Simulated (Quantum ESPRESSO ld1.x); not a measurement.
ld1.x (Quantum ESPRESSO 7.5) input

```
 &input
    atom='Fm',
    iswitch=1,
    rel=2,
    dft='PBESOL',
    config='[Kr] 4d10 4f10',
    rel_dist='average',
    verbosity='high',
    lsmall=.true.,
    prefix='ld1',
    max_out_wfc=37,
    file_charge='ld1.rho',
 /
```

It prints (banner and zero overlaps left out):

```
     Program LD1 v.7.5 starts

     --------------------------- All-electron run ----------------------------

     dirac relativistic calculation

     atomic number is100.00
     dft =PBESOL   lsd =0 sic =0 latt =0  beta=0.20 tr2=1.0E-14
     Exchange-correlation= PBESOL
                           (   1   4  10   8   0   0   0)
     mesh =2153 r(mesh) = 100.56757 a.u. xmin = -8.00 dx = 0.00800
     1 Ry =  13.60569312 eV, c = 137.03599908

     n l j   nl                  e(Ry)          e(Ha)          e(eV)
     Spin orbit split results
     1 0 0.5 1S 1( 2.00)  -10607.374989311   -5303.687494655-144320.6889451
     2 0 0.5 2S 1( 2.00)   -2151.617937554   -1075.808968777 -29274.2533763
     2 1 0.5 2P 1( 2.00)   -2083.657683667   -1041.828841833 -28349.6070173
     2 1 1.5 2P 1( 4.00)   -1653.034805158    -826.517402579 -22490.6842806
     3 0 0.5 3S 1( 2.00)    -650.959520466    -325.479760233  -8856.7554709
     3 1 0.5 3P 1( 2.00)    -620.466077672    -310.233038836  -8441.8710460
     3 1 1.5 3P 1( 4.00)    -518.318508776    -259.159254388  -7052.0825704
     4 0 0.5 4S 1( 2.00)    -259.510488447    -129.755244223  -3530.8200680
     4 1 0.5 4P 1( 2.00)    -245.514875885    -122.757437942  -3340.4000584
     4 1 1.5 4P 1( 4.00)    -215.808239177    -107.904119588  -2936.2206757
     3 2 1.5 3D 1( 4.00)    -472.439112612    -236.219556306  -6427.8615855
     3 2 2.5 3D 1( 6.00)    -452.784122566    -226.392061283  -6160.4418226
     4 2 1.5 4D 1( 4.00)    -194.409328041     -97.204664020  -2645.0736576
     4 2 2.5 4D 1( 6.00)    -188.921494826     -94.460747413  -2570.4078829
     4 3 2.5 4F 1( 4.29)    -161.513210557     -80.756605279  -2197.4991782
     4 3 3.5 4F 1( 5.71)    -159.884343763     -79.942171882  -2175.3373164
     Averaged results
     1 0     1S 1( 2.00)  -10607.374989311   -5303.687494655-144320.6889451
     2 0     2S 1( 2.00)   -2151.617937554   -1075.808968777 -29274.2533763
     2 1     2P 1( 6.00)   -1796.575764661    -898.287882330 -24443.6585262
     3 0     3S 1( 2.00)    -650.959520466    -325.479760233  -8856.7554709
     3 1     3P 1( 6.00)    -552.367698408    -276.183849204  -7515.3453956
     4 0     4S 1( 2.00)    -259.510488447    -129.755244223  -3530.8200680
     4 1     4P 1( 6.00)    -225.710451413    -112.855225706  -3070.9471366
     3 2     3D 1(10.00)    -460.646118585    -230.323059292  -6267.4097278
     4 2     4D 1(10.00)    -191.116628112     -95.558314056  -2600.2741928
     4 3     4F 1(10.00)    -160.582429532     -80.291214766  -2184.8352572

     final scf error:  6.4E-15 reached in  31 iterations

     Etot =  -67554.999440 Ry,  -33777.499720 Ha, -919132.591305 eV

     Ekin =   88157.021002 Ry,   44078.510501 Ha, 1199437.374397 eV
     Encl = -171699.797376 Ry,  -85849.898688 Ha,-2336094.752372 eV
     Eh   =   16948.390822 Ry,    8474.195411 Ha,  230594.604453 eV
     Exc  =    -960.613889 Ry,    -480.306944 Ha,  -13069.817782 eV
```

Run on one thread of a shared host, so times are rough (Intel(R) Xeon(R) Processor @ 2.60GHz): 0.67 s of CPU time, 0.69 s wall, 31 iterations on 2153 mesh points.
